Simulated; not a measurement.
Values are calculated unless marked as measured or tabulated.
The chromium ion Cr4+, 20 electrons, occupied as [Ar] 3d2.

Code: a radial shooting solver on a logarithmic mesh with Libxc functionals. Model: scalar-relativistic Kohn-Sham, r2SCAN, spin-polarised, spherical densities, finite nucleus; open shells are filled with parallel spins first; meta-GGA in the generalised Kohn-Sham scheme; Fermi nuclear charge, rms radius 3.6452 fm.

Energy parts (hartree):
| part | energy |
|---|---|
| total | -1047.04498 |
| kinetic | 1057.84020 |
| electron-nucleus | -2453.75576 |
| Hartree | 396.01463 |
| exchange-correlation | -47.14405 |

Orbitals (lengths in bohr, moments of r in powers of bohr; <r^-3> diverges for s and p1/2; r(90%) holds 90 % of the orbital's charge):
| orbital | occ. | eigenvalue (hartree) | <r> | <r^-3> | <r^2> | r(90%) |
|---|---|---|---|---|---|---|
| 1s down | 1 | -219.1881 | 0.06357 | - | 0.005436 | 0.114 |
| 1s up | 1 | -219.1873 | 0.06357 | - | 0.005436 | 0.114 |
| 2s up | 1 | -27.15681 | 0.2925 | - | 0.1012 | 0.454 |
| 2s down | 1 | -27.10604 | 0.2921 | - | 0.1008 | 0.453 |
| 2p up | 3 | -23.13701 | 0.2599 | 361.6 | 0.08312 | 0.426 |
| 2p down | 3 | -23.09816 | 0.2594 | 362.7 | 0.08278 | 0.425 |
| 3s up | 1 | -5.03069 | 0.8744 | - | 0.8768 | 1.30 |
| 3s down | 1 | -4.90792 | 0.8776 | - | 0.8836 | 1.30 |
| 3p up | 3 | -3.90693 | 0.9156 | 46.94 | 0.9769 | 1.39 |
| 3p down | 3 | -3.78455 | 0.9196 | 46.29 | 0.9856 | 1.40 |
| 3d up | 2 | -2.16797 | 1.013 | 4.501 | 1.250 | 1.65 |
| 3d down | 0 | -2.04013 | 1.019 | 4.467 | 1.269 | 1.66 |
| 4s up | 0 | -1.45437 | 2.226 | - | 5.572 | 3.20 |
| 4s down | 0 | -1.35631 | 2.294 | - | 5.941 | 3.33 |
| 4p up | 0 | -1.17987 | 2.491 | 7.565 | 6.999 | 3.60 |

The highest occupied level is 3d up at -58.993 eV. The electron density at the nucleus is 1.15e+04 e/bohr^3 (large components only). For comparison, the ionisation energy in NIST's Atomic Spectra Database is 69.46 eV (semi-empirical). In exact Kohn-Sham theory the highest level is minus the ionisation energy, but local and semilocal functionals leave it too shallow, through self-interaction and a potential that decays too fast; potentials with the right tail come closer. Summed over all electrons, <r^2> = 10.86 bohr^2, which gives a Langevin (diamagnetic) susceptibility term of -8.6 x 10^-6 cm^3/mol. Spin moment in Bohr magnetons: 2. The density falls to 0.001 e/bohr^3 at r = 2.52 bohr.

The run behind this took 0.17 s of wall time on one thread (processor not recorded).
